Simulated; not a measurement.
cis-[Mn(NH3)2(ox)2]- (C₄H₆MnN₂O₈⁻). The state is a quintet with charge -1. Geometry PBE-D4/def2-SVP; atoms count from 1.

```xyz
21

C     0.2123   -0.6569   -2.8413
C     1.5052   -1.1519   -2.0966
C    -2.3629    0.1410    1.5518
C    -1.9069   -1.3490    1.7581
Mn   -0.1311   -0.1498   -0.0817
N     0.4740    2.0079   -0.6325
N     1.2709    0.0578    1.7483
O    -0.6712   -0.1340   -2.0220
O     0.1100   -0.7459   -4.0588
O     2.4756   -1.6107   -2.6795
O     1.4301   -0.9904   -0.7819
O    -1.6099    0.7872    0.6712
O    -3.2954    0.6428    2.1604
O    -2.5028   -2.0935    2.5268
O    -0.8384   -1.6499    1.0552
H    -0.1420    2.5990   -0.0595
H     0.0876    1.9952   -1.5874
H     1.4171    2.4126   -0.6636
H     1.3463    0.8341    2.4159
H     2.1994   -0.1690    1.3692
H     0.9318   -0.7767    2.2480
```

Single mean-field runs in def2-TZVP are fitted with def2-universal-jkfit. Another isomer (quintet) lies 0.41 eV lower at PBE0-D4/def2-TZVP; other spin states weren't run for this one.

(1) Estimate the Mulliken populations from the PBE0/def2-TZVP orbitals of the program.

(2) Where does the spin sit?

(3) And the Mayer bond orders between heavy atoms (over 0.3)?

## Answers

(1) 
```csv
atom,charge (e),spin (α − β),d electrons
C1,0.25,0.00,–
C2,0.27,0.01,–
C3,0.27,0.01,–
C4,0.25,0.00,–
Mn5,0.84,4.03,5.16
N6,-0.66,0.01,–
N7,-0.66,0.01,–
O8,-0.46,0.02,–
O9,-0.36,0.00,–
O10,-0.35,0.00,–
O11,-0.41,-0.06,–
O12,-0.41,-0.06,–
O13,-0.35,0.00,–
O14,-0.36,0.00,–
O15,-0.46,0.01,–
H16,0.27,0.00,–
H17,0.29,0.00,–
H18,0.24,0.00,–
H19,0.24,0.00,–
H20,0.27,0.00,–
H21,0.28,0.00,–
```
Mulliken values depend strongly on the basis.

(2) Summed by element: C 0.02, Mn 4.03, N 0.01, O -0.07, H 0.01, of 4 unpaired in all. Largest on single atoms: Mn5 4.03, O12 -0.06, O11 -0.06.

(3) Mn5–O8 0.60 (2.01 Å); Mn5–O11 0.66 (1.91 Å); Mn5–O12 0.67 (1.91 Å); Mn5–O15 0.60 (2.01 Å); C1–C2 0.88 (1.57 Å); C1–O8 1.32 (1.31 Å); C1–O9 2.04 (1.22 Å); C2–O10 2.06 (1.22 Å); C2–O11 1.27 (1.33 Å); C3–C4 0.88 (1.57 Å); C3–O12 1.27 (1.33 Å); C3–O13 2.06 (1.22 Å); C4–O14 2.04 (1.22 Å); C4–O15 1.31 (1.31 Å).
